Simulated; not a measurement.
Reactions of AlClFHSe (`[F][Al]([Cl])[SeH]`).

Isolated molecules relaxed with PBE0-D4/def2-TZVP; ΔE leaves out vibrations. CCSD(T)/CBS adds triple-zeta CCSD(T) − MP2 to the extrapolated MP2 energy (def2 sets, frozen cores). This one scheme is used for every species. DFT in def2-TZVPP. For Ga, Se outer-core shells are correlated without core-valence functions, which leaves a few kJ/mol of doubt a bond. Scalar relativity is left out up to krypton. Each species was taken in one conformer, which may not be the lowest.

| reaction | CCSD(T)/CBS(def2) (eV) |
| --- | --- |
| `[F][Al]([Cl])[SeH]` + HCl → `[F][Al]([Cl])[Cl]` + H₂Se | -0.35 |
| `[F][Al]([Cl])[SeH]` + HCl → `[Cl][Al]([Cl])[SeH]` + H–F | 0.19 |
| `[F][Al]([Cl])[SeH]` + H–F → `[F][Al]([F])[SeH]` + HCl | -0.20 |
| `[F][Al]([Cl])[SeH]` + `C[Si](C)(C)[GaH2]` → `C[Si](C)(C)[Al]([F])[Cl]` + `[GaH2][SeH]` | ? |
| `[F][Al]([Cl])[SeH]` + `FC(F)(F)C1=CC(C(F)(F)F)=[O+][B-](Cl)(Cl)O1` → `FC(F)(F)C1=CC(C(F)(F)F)=[O+][Al-]([F])([Cl])[O]1` + `ClB(Cl)[SeH]` | ? |
| `[F][Al]([Cl])[SeH]` + `C[SiH2][SiH](O)F` → `C[SiH2][Al]([F])[Cl]` + `O[SiH](F)[SeH]` | 0.31 |
| `[F][Al]([Cl])[SeH]` + H₂ → `[F][AlH][SeH]` + HCl | 1.45 |
| `[F][Al]([Cl])[SeH]` + `CC(F)=C=N` → `CC([SeH])=C=N` + `[F][Al]([F])[Cl]` | -1.33 |
| `[F][Al]([Cl])[SeH]` + `F[C@H]1B[C@@H]1Cl` → `[Cl][Al]([Cl])[SeH]` + `F[C@H]1B[C@@H]1F` | ? |
| `[F][Al]([Cl])[SeH]` + `CN([SiH2]O)[SiH](O)F` → `[OH][Al]([F])[SeH]` + `CN([SiH2]Cl)[SiH](O)F` | 0.25 |

Fill in the missing values. (Best estimate.)

The calculation gave: `[F][Al]([Cl])[SeH]` + `C[Si](C)(C)[GaH2]` → `C[Si](C)(C)[Al]([F])[Cl]` + `[GaH2][SeH]`: 0.00 eV; `[F][Al]([Cl])[SeH]` + `FC(F)(F)C1=CC(C(F)(F)F)=[O+][B-](Cl)(Cl)O1` → `FC(F)(F)C1=CC(C(F)(F)F)=[O+][Al-]([F])([Cl])[O]1` + `ClB(Cl)[SeH]`: -0.77 eV; `[F][Al]([Cl])[SeH]` + `F[C@H]1B[C@@H]1Cl` → `[Cl][Al]([Cl])[SeH]` + `F[C@H]1B[C@@H]1F`: +0.60 eV.

Largest T1 diagnostic: 0.015, for `FC(F)(F)C1=CC(C(F)(F)F)=[O+][B-](Cl)(Cl)O1`.

Wall-clock times of runs on species here (2 to 17 atoms): PBE0-D4/def2-TZVPP single point (26 runs), 0.05 to 7.5 s each on 2 to 11 threads, plus one NVIDIA H100 GPU for 6 of the runs; PBE0-D4/def2-TZVP vibrational analysis (19 runs), 0.15 s to 4.6 min each on 2 to 4 threads, plus one NVIDIA H100 GPU for one of the runs. They ran on various AMD EPYC, Arm Neoverse and Intel Xeon processors (where recorded). Some hosts and some GPUs were shared, and the program was a development build.
